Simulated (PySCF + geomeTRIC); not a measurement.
Species: H$_{4}$B$_{2}$Si, SMILES `B=B[SiH3]` (charge 0, multiplicity 1).

Give a relaxed geometry from B3LYP-D3(BJ)/def2-TZVP run with PySCF + geomeTRIC.

the end point of this relaxation (outside a Z-matrix the atoms follow the SMILES, hydrogens last).
Bond lengths (Å): B1–B2 1.530, B1–H4 1.172, B2–Si3 1.955, Si3–H5 1.483, Si3–H6 1.483, Si3–H7 1.491. Bond angles (°): B2–B1–H4 180.0, B1–B2–Si3 176.0, B2–Si3–H5 114.3, B2–Si3–H6 114.3, B2–Si3–H7 102.9, H5–Si3–H6 108.1, H5–Si3–H7 108.4, H6–Si3–H7 108.4.
